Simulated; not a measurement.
A set of 12 reactions (substitution), with CCSD(T)/CBS values in kJ/mol:

```csv
reaction,ΔE
`C[SiH](F)I` + `CC(=N)[SiH3]` → `C/N=C(\C)[SiH3]` + `F[SiH2]I`,85.4
`BC(O)CO` + NH₃ → `NC(O)CO` + BH₃,49.8
`CC(C)N[SiH3]` + `OCO` → `COCO` + `CCN[SiH3]`,54.4
`FC(F)(F)C[O][Ti]([Cl])([Cl])[Cl]` + `[OH][GaH2]` → `FC(F)(F)C[O][GaH2]` + `[OH][Ti]([Cl])([Cl])[Cl]`,8.3
`FC(F)(F)C[O][Ti]([Cl])([Cl])[Cl]` + NH₃ → `NCC(F)(F)F` + `[OH][Ti]([Cl])([Cl])[Cl]`,-1.0
`[CH3][Sn]([CH3])([Cl])[C]#N` + `[SiH3]S` → `N#CS[SiH3]` + `[CH3][SnH]([CH3])[Cl]`,73.0
`C/C(I)=C/O` + `N[SiH2]S` → `CN[SiH2]S` + `O/C=C\I`,54.2
`CO[SiH2][SiH2]O` + `[NH2][Ga]([NH2])[Cl]` → `C[NH][Ga]([NH2])[Cl]` + `O[SiH2][SiH2]O`,-11.4
`O=CC(O)Br` + H–F → `O=CC(O)F` + HBr,21.2
`CCC(=S)S` + H–F → `FCC(=S)S` + CH₄,50.8
`CC(Cl)[SiH2]O` + H–F → `O[SiH2]C(F)Cl` + CH₄,59.6
`CC(Cl)[SiH2]O` + HBr → `CC(Cl)Br` + `O[SiH3]`,58.6
```

Isolated molecules relaxed with PBE0-D4/def2-TZVP; ΔE leaves out vibrations. CBS: MP2 limit from def2 TZ/QZ plus the TZ coupled-cluster correction, frozen cores. This one scheme is used for every species. Double bonds are as drawn, so ΔE can hold a change between cis and trans. Functionals use def2-TZVPP. B3LYP here is the variant with VWN-RPA as its local correlation; programs differ in this. def2 core potentials past Kr. For Br, Ga, I, Sn, Ti outer-core shells are correlated without core-valence functions, which leaves a few kJ/mol of doubt a bond. Scalar relativity is left out up to krypton. One conformer a species, not always the lowest. Close contacts that the SMILES don't draw, and that count in the energies: O···B 1.68 Å in `BC(O)CO`.

(1) Give the mean, mean absolute and largest difference (level minus CCSD(T)/CBS, kJ/mol) for: r2SCAN-D4, B3LYP-D4, ωB97X-V, ωB97M-V, r2SCAN, PBE0, HF/def2-TZVPP, MP2/def2-TZVPP, SCS-MP2/def2-TZVPP, CCSD(T)/def2-TZVPP, SCS-MP2/def2-QZVPP, HF/CBS(def2), MP2/CBS(def2), CCSD/CBS(def2). (Estimate.)

The largest T1 diagnostic in the set is 0.024, for `[OH][Ti]([Cl])([Cl])[Cl]` (customary mark 0.02).

CCSD(T)/CBS is a level of theory with its own doubt, and the functionals carry their triple-zeta basis error, so these figures describe this set and don't rank the functionals.

## Answers

(1) The program gave:
```tsv
level	mean	mean absolute	largest
r2SCAN-D4	-4.5	7.1	-20.7
B3LYP-D4	-6.2	7.3	-19.9
ωB97X-V	-6.9	7.6	-18.1
ωB97M-V	-4.5	6.2	-14.1
r2SCAN	-5.4	7.8	-22.2
PBE0	-5.7	7.0	-17.0
HF/def2-TZVPP	-13.0	15.4	-41.4
MP2/def2-TZVPP	2.3	3.6	6.8
SCS-MP2/def2-TZVPP	-2.2	2.6	-6.5
CCSD(T)/def2-TZVPP	-1.5	2.3	-6.8
SCS-MP2/def2-QZVPP	-1.2	1.6	-6.0
HF/CBS(def2)	-12.9	15.4	-41.0
MP2/CBS(def2)	3.8	5.4	13.2
CCSD/CBS(def2)	-1.6	2.2	-5.6
```

Wall-clock times of runs on species here (2 to 16 atoms): PBE0-D4/def2-TZVPP single point (40 runs), 0.15 to 10 s each on 2 to 4 threads, plus one NVIDIA H100 GPU for 2 of the runs; CCSD(T)/def2-QZVPP single point (8 runs), 0.75 to 31 s each on 2 threads, plus one NVIDIA H100 GPU for 3 of the runs; MP2/def2-QZVPP single point (32 runs), 4.3 to 50 s each on 2 to 4 threads, plus one NVIDIA H100 GPU for 2 of the runs; CCSD(T)/def2-TZVPP single point (40 runs), 0.25 s to 10 min each on 2 to 4 threads, plus one NVIDIA H100 GPU for 4 of the runs. They ran on various AMD EPYC, Arm Neoverse and Intel Xeon processors (where recorded). Some hosts and some GPUs were shared, and the program was a development build.
